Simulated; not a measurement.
Mulliken charges of `O[CH2][Al]([F])[Cl]` from ωB97M-V/def2-TZVPP (PBE0-D4/def2-TZVP geometry).

```tsv
atom	x (Å)	y (Å)	z (Å)	charge (e)
O1	0.078	0.073	1.669	-0.312
C2	0.051	-0.711	0.482	-0.215
Al3	-0.257	0.363	-1.129	0.675
F4	-0.837	-0.255	-2.536	-0.329
Cl5	0.219	2.397	-1.061	-0.223
H6	0.655	0.829	1.537	0.181
H7	0.956	-1.330	0.386	0.107
H8	-0.773	-1.422	0.596	0.116
```

**Question.** By hand: the dipole of these point charges (1 e Å = 4.8032 D).

**Answer.** Σ q r = (0.149, -0.233, 0.073) e Å, of length 0.286 e Å = 1.37 D.

**Question.** How does the dipole of the full density compare? (Estimate.)

**Answer.** Computed: (0.189, -0.129, 0.042) e Å, 1.12 D; the point charges give 1.22 times that, at 23° from its direction.

Point charges leave out the atoms' own dipoles, such as those of lone pairs, and Mulliken's split depends on the basis, so the two needn't agree.

Wall-clock times of runs on this molecule (8 atoms): PBE0-D4/def2-TZVPP single point, 4.7 s; PBE0-D4/def2-TZVP vibrational analysis, 2.9 min. They ran on 2 threads of Arm Neoverse V1. The hosts were shared, so the times are rough. The program was a development build.
